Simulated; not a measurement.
Results of a calculation; reference values are marked as such.
Question: Species: Rf3+. Configuration: [Hg] 5f14 6p5 7s1 6d1 (not the ground configuration). Code: a radial shooting solver on a logarithmic mesh with Libxc functionals. Model: scalar-relativistic Kohn-Sham, PBE, spin-unpolarised, spherical densities, point nucleus. Some entries of the table are withheld. Estimate them.

orbital,occ.,eigenvalue (eV),r(max) (bohr)
1s,2,-158349.1,0.006308
2s,2,-31142.11,0.03932
2p,6,-24440.34,0.03521
3s,2,-8181.577,0.1126
3p,6,-6373.849,0.1191
3d,10,(1),0.09804
4s,2,-2252.827,0.2497
4p,6,-1666.941,0.2740
4d,10,-1189.022,0.2764
4f,14,-718.3933,0.2350
5s,2,(2),(3)
5p,6,-368.0032,0.5696
5d,10,-201.0872,0.6319
6s,2,-108.9250,1.042
6p,5,-63.6151,1.271
5f,14,-48.8600,0.7409
7s,1,(4),2.427
6d,1,-28.2109,1.743
7p,0,-19.8182,3.142
6f,0,-10.3746,3.830

Answer: 
(1) 3d eigenvalue (eV): -5120.077
(2) 5s eigenvalue (eV): -557.7759
(3) 5s r(max) (bohr): 0.5041
(4) 7s eigenvalue (eV): -28.9380

Cost: the calculation behind this took 0.22 s of wall time on one thread (processor not recorded).
